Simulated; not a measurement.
Results of a calculation; reference values are marked as such.
Species: the titanium ion Ti4+. Configuration: [Ar]. Level of theory: non-relativistic Kohn-Sham, TPSS, spin-unpolarised, spherical densities, point nucleus; meta-GGA in the generalised Kohn-Sham scheme (a radial shooting solver on a logarithmic mesh with Libxc functionals).

Normalised radial functions P(r) = r R(r), r in bohr:

| r | 2s | 3s |
|---|---|---|
| 0.004107 | 0.2224 | 0.0845 |
| 0.004593 | 0.2461 | 0.0935 |
| 0.005179 | 0.2738 | 0.1041 |
| 0.005793 | 0.3020 | 0.1148 |
| 0.006531 | 0.3349 | 0.1273 |
| 0.007306 | 0.3680 | 0.1399 |
| 0.008237 | 0.4062 | 0.1544 |
| 0.009213 | 0.4443 | 0.1688 |
| 0.01039 | 0.4875 | 0.1852 |
| 0.01162 | 0.5299 | 0.2013 |
| 0.0131 | 0.5771 | 0.2191 |
| 0.01465 | 0.6222 | 0.2362 |
| 0.01652 | 0.6709 | 0.2546 |
| 0.01848 | 0.7157 | 0.2714 |
| 0.02083 | 0.7617 | 0.2887 |
| 0.0233 | 0.8011 | 0.3034 |
| 0.02628 | 0.8375 | 0.3168 |
| 0.02939 | 0.8639 | 0.3263 |
| 0.03314 | 0.8811 | 0.3320 |
| 0.03706 | 0.8838 | 0.3322 |
| 0.04179 | 0.8690 | 0.3253 |
| 0.04674 | 0.8353 | 0.3110 |
| 0.0527 | 0.7740 | 0.2857 |
| 0.05895 | 0.6903 | 0.2517 |
| 0.06646 | 0.5693 | 0.2029 |
| 0.07434 | 0.4253 | 0.1452 |
| 0.08382 | 0.2375 | 0.0704 |
| 0.09375 | 0.0322 | -0.0107 |
| 0.1057 | -0.2158 | -0.1078 |
| 0.1182 | -0.4674 | -0.2047 |
| 0.1333 | -0.7488 | -0.3104 |
| 0.1491 | -1.0108 | -0.4049 |
| 0.1681 | -1.2757 | -0.4938 |
| 0.188 | -1.4930 | -0.5570 |
| 0.212 | -1.6770 | -0.5940 |
| 0.2371 | -1.7900 | -0.5919 |
| 0.2674 | -1.8382 | -0.5435 |
| 0.2991 | -1.8115 | -0.4515 |
| 0.3372 | -1.7085 | -0.3028 |
| 0.3771 | -1.5517 | -0.1215 |
| 0.4252 | -1.3347 | 0.1074 |
| 0.4756 | -1.1061 | 0.3387 |
| 0.5363 | -0.8570 | 0.5858 |
| 0.5998 | -0.6403 | 0.7964 |
| 0.6763 | -0.4395 | 0.9782 |
| 0.7564 | -0.2901 | 1.0899 |
| 0.8529 | -0.1726 | 1.1357 |
| 0.954 | -0.0988 | 1.1085 |
| 1.076 | -0.0496 | 1.0157 |
| 1.203 | -0.0236 | 0.8842 |
| 1.356 | -0.0095 | 0.7145 |
| 1.517 | -0.0036 | 0.5489 |
| 1.711 | -0.0011 | 0.3848 |
| 1.913 | -0.0003 | 0.2575 |
| 2.157 | -0.0001 | 0.1545 |
| 2.413 | 0.0000 | 0.0881 |
| 2.721 | 0.0000 | 0.0435 |
| 3.043 | 0.0000 | 0.0203 |
| 3.431 | 0.0000 | 0.0079 |

2s: eigenvalue -589.11 eV, 1 radial node at r = 0.0953 bohr, <r> = 0.327 bohr, 90 % of the charge inside 0.507 bohr. 3s: eigenvalue -113.88 eV, 2 radial nodes at r = 0.0924, 0.403 bohr, <r> = 0.980 bohr, 90 % of the charge inside 1.45 bohr.

Timing: the calculation behind this needed 0.04 s of wall time on one thread (processor not recorded).
